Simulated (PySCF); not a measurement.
C₄H₆, singlet, geometry from GFN2-xTB; MP2/6-31G (PySCF).

This input is right and runs as meant.

The PySCF input:
```python
from pyscf import gto, scf, mp

mol = gto.Mole()
mol.atom = '''
    C    -0.00784167    1.11611200    0.31081817
    C     0.00437126   -1.10877415    0.33611934
    C     0.74234133    0.00016550   -0.34377631
    C    -0.73861092   -0.00805308   -0.35162749
    H    -0.01393707    1.17992953    1.39377732
    H    -0.01059335    2.08133280   -0.18052822
    H    -0.00115845   -1.14801157    1.42025042
    H     0.01227604   -2.08489068   -0.13315037
    H     1.50009494   -0.00423893   -1.09685445
    H    -1.48824206   -0.02082279   -1.11269693
'''
mol.basis = '6-31g'
mol.verbose = 4
mol.build()

mf = scf.RHF(mol)
mf.kernel()

pt = mp.MP2(mf)
pt.kernel()
print('E(MP2) = %.10f' % pt.e_tot)
```

It converges to -155.15072 Eh.

Edit:
```diff
 mol.basis = '6-31g'
+mol.max_memory = 4
 mol.build()
```

Q: What does the program do after this edit?

A: max_memory was typed in GB, but PySCF reads MB. The program accepts it and gives the same energy as the correct input, -155.15072 Eh, so here the slip does no harm.

Edit:
```diff
 mol.basis = '6-31g'
+mol.charge = 1
 mol.build()
```

Q: Predict the outcome of the edited job.

A: The charge was typed as 1. The program stops before any SCF cycle: `RuntimeError: Electron number 29 and spin 0 are not consistent`.

Edit:
```diff
 mf = scf.RHF(mol)
-mf.kernel()
+mf.kernel
+print('E =', mf.e_tot)
```

Q: Predict the outcome of the edited job.

A: mf.kernel was named but not called. The script prints E = 0, as no SCF has run by then; the correlated step runs the SCF itself and ends at -155.15072 Eh, so the printed SCF energy alone is wrong.

Edit:
```diff
-    H     0.01227604   -2.08489068   -0.13315037
+H     0,01227604   -2.08489068   -0.13315037
```

Q: Predict the outcome of the edited job.

A: A coordinate of atom 8 has a decimal comma. The run doesn't converge: `SCF not converged.`.
